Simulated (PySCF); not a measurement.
Job file and geometry (Å, from GFN2-xTB) of an NMR shielding run on `[AsH2][SiH2]N1C=CC=C1`, C4H8AsNSi, GIAO PBE0/pcSseg-1 NMR shielding, non-relativistic, gas phase in PySCF; density fitting, a coarse starting grid and PySCF grid level 2 are the driver's defaults:

```
$ OMP_NUM_THREADS=1 python probes_run.py task.json out

{"job": {"kind": "nmr", "xc": "PBE0", "basis": "pcSseg-1"}, "charge": 0, "multiplicity": 1}
As     2.825660    -0.065062    -0.740087
Si     1.327803    -0.621443     0.955634
N     -0.284152    -0.199518     0.404397
C     -1.147297    -1.011882    -0.276581
C     -2.248769    -0.300299    -0.644163
C     -2.058601     1.020227    -0.174617
C     -0.850770     1.043876     0.454229
H      4.008035    -0.238346     0.170729
H      2.781900     1.390145    -0.378611
H      1.258964    -2.066325     1.214700
H      1.467831     0.075537     2.242570
H     -0.903351    -2.044420    -0.436465
H     -3.100320    -0.667793    -1.182844
H     -2.738417     1.841982    -0.289933
H     -0.342930     1.851311     0.946888
```

Task: Write the output of this run.

Result: 
```
coarse grid: 59360 points
cycle   1  E = -2736.3953235947  dE =  2.938e-01  |g| = 7.608e-01  |ddm| = 3.736e+00
cycle   2  E = -2736.3732851800  dE =  2.204e-02  |g| = 6.613e-01  |ddm| = 9.849e-01
cycle   3  E = -2736.4409503750  dE = -6.767e-02  |g| = 1.919e-01  |ddm| = 7.300e-01
cycle   4  E = -2736.4493196241  dE = -8.369e-03  |g| = 7.571e-02  |ddm| = 2.268e-01
cycle   5  E = -2736.4505190804  dE = -1.199e-03  |g| = 1.450e-02  |ddm| = 6.974e-02
cycle   6  E = -2736.4505625571  dE = -4.348e-05  |g| = 3.814e-03  |ddm| = 1.362e-02
cycle   7  E = -2736.4505651017  dE = -2.545e-06  |g| = 1.013e-03  |ddm| = 3.118e-03
final grid: 123800 points
cycle   8  E = -2736.4505632391  dE =  8.346e-08  |g| = 1.232e-03  |ddm| = 2.494e-03
cycle   9  E = -2736.4505630003  dE =  2.388e-07  |g| = 1.613e-03  |ddm| = 2.198e-03
cycle  10  E = -2736.4505635874  dE = -5.871e-07  |g| = 1.244e-04  |ddm| = 1.227e-03
cycle  11  E = -2736.4505635913  dE = -3.907e-09  |g| = 3.231e-05  |ddm| = 1.465e-04
cycle  12  E = -2736.4505635915  dE = -2.242e-10  |g| = 7.911e-06  |ddm| = 3.128e-05
converged SCF energy = -2736.4505635915

GIAO shielding tensors (ppm)
atom      isotropic    diamagn.    paramagn.     s11        s22        s33       span
  0 As    1986.836    2878.462    -891.626   1849.655   1980.908   2129.946    280.291
  1 Si     370.255     880.381    -510.125    328.405    369.832    412.529     84.124
  2 N       96.835     330.561    -233.726      6.843     74.009    209.652    202.809
  3 C       59.081     251.017    -191.936    -21.176     65.838    132.582    153.758
  4 C       69.122     256.586    -187.463    -13.408     59.552    161.223    174.631
  5 C       67.909     256.513    -188.604    -15.968     58.826    160.869    176.837
  6 C       59.816     251.849    -192.033    -20.813     64.727    135.536    156.349
  7 H       29.973      28.377       1.596     22.974     23.691     43.255     20.281
  8 H       29.676      29.952      -0.275     21.563     25.469     41.998     20.435
  9 H       26.105      29.010      -2.905     21.855     25.237     31.223      9.368
 10 H       25.707      29.140      -3.433     21.613     24.530     30.977      9.365
 11 H       24.980      31.415      -6.436     21.257     25.424     28.257      7.000
 12 H       25.141      31.423      -6.282     22.679     25.442     27.302      4.623
 13 H       25.073      31.613      -6.540     22.616     25.412     27.190      4.574
 14 H       25.021      32.071      -7.051     21.256     25.345     28.461      7.205
```

Relativistic effects, spin–orbit coupling among them, are left out; they matter for As and for the light atoms bonded to it.

Size and cost of the density-fitted run: 190 basis functions, 96 s wall time on 1 thread of an Intel Xeon, shared host; peak memory 0.98 GiB.
